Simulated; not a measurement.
Values are calculated unless marked as measured or tabulated.
All-electron atom: Fm97+ in [He] 2s1.

Code: a radial shooting solver on a logarithmic mesh with Libxc functionals. Model: non-relativistic Kohn-Sham, TPSS, spin-polarised, spherical densities, point nucleus; open shells are filled with parallel spins first (spin-orbit coupling, left out, can overturn this in heavy ions); meta-GGA in the generalised Kohn-Sham scheme; relativity is left out, which matters for an element this heavy.

Energy parts (hartree):
total: -11148.3739
kinetic: 11148.3163
electron-nucleus: -22397.9627
Hartree: 173.4076
exchange-correlation: -72.1352

Orbitals (lengths in bohr, moments of r in powers of bohr):
orbital,occ.,eigenvalue (hartree),<r>,<1/r>,<r^2>
1s up,1,-4896.487,0.01506,99.67,0.0003027
1s down,1,-4895.481,0.01506,99.66,0.0003027
2s up,1,-1205.284,0.06074,24.65,0.004304

The highest occupied level is 2s up at -32797 eV. Summed over all electrons, <r^2> = 0.004910 bohr^2, which gives a Langevin (diamagnetic) susceptibility term of -0.00389 x 10^-6 cm^3/mol. The electron density at the nucleus is 6.708e+05 e/bohr^3. For comparison, the ionisation energy in NIST's Atomic Spectra Database is 40482 eV (theoretical). In exact Kohn-Sham theory the highest level is minus the ionisation energy, but local and semilocal functionals leave it too shallow, through self-interaction and a potential that decays too fast; potentials with the right tail come closer. Spin moment in Bohr magnetons: 1.

The run behind this needed 0.11 s on one thread (processor not recorded).
